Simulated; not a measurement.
Results of a calculation; reference values are marked as such.
Pm+, configuration [Kr] 4d10 4f7 5s2 5p4 6s1 (not the ground configuration).

Code: a radial shooting solver on a logarithmic mesh with Libxc functionals. Model: scalar-relativistic Kohn-Sham, PBEsol, spin-polarised, spherical densities, point nucleus; open shells are filled with parallel spins first (spin-orbit coupling, left out, can overturn this in heavy ions).

Energy parts (eV):
| part | energy |
|---|---|
| total | -272537.00 |
| kinetic | 290682.62 |
| electron-nucleus | -662746.03 |
| Hartree | 105664.57 |
| exchange-correlation | -6138.15 |

Orbitals (lengths in bohr, moments of r in powers of bohr):
orbital  occ.  eigenvalue (eV)      <r^4>      <r^2>   <1/r>
1s up       1        -45007.05  1.418e-06  0.0007320   67.41
1s down     1        -45006.92  1.418e-06  0.0007320   67.41
2s up       1        -7318.237  0.0002297    0.01156   15.59
2s down     1        -7318.142  0.0002296    0.01156   15.59
2p up       3        -6536.363  0.0001696   0.009263   14.67
2p down     3        -6536.242  0.0001696   0.009262   14.67
3s up       1        -1595.277   0.009106    0.07764   5.691
3s down     1        -1593.464   0.009077    0.07752   5.696
3p up       3        -1349.783   0.009519    0.07770   5.372
3p down     3        -1347.968   0.009482    0.07756   5.377
3d up       5        -1013.097   0.007730    0.06573   5.100
3d down     5        -1011.673   0.007687    0.06556   5.104
4s up       1        -318.6838     0.2325     0.3992   2.381
4s down     1        -314.0143     0.2315     0.3985   2.382
4p up       3        -238.3941     0.3078     0.4525   2.189
4p down     3        -233.6725     0.3059     0.4513   2.191
4d up       5        -125.1530     0.5183     0.5609   1.909
4d down     5        -120.2905     0.5135     0.5583   1.912
4f up       7          -6.5904      16.85      2.070   1.205
5s up       1         -48.6704      8.363      2.374  0.9086
5s down     1         -43.5561      8.941      2.440  0.8968
5p up       3         -29.7508      16.81      3.290  0.7649
5p down     1         -25.1803      19.22      3.483  0.7443
5d up       0          -8.3785      143.2      8.891  0.4701
6s up       1          -9.0342      398.6      16.44  0.3296
6p up       0          -5.6951       1020      26.12  0.2609

The highest occupied level is 4f up at -6.590 eV. The configuration is held as typed, so some empty levels lie below it. Spin moment in Bohr magnetons: 10.

Cost: the run behind this took 0.27 s of wall time on one thread (processor not recorded).
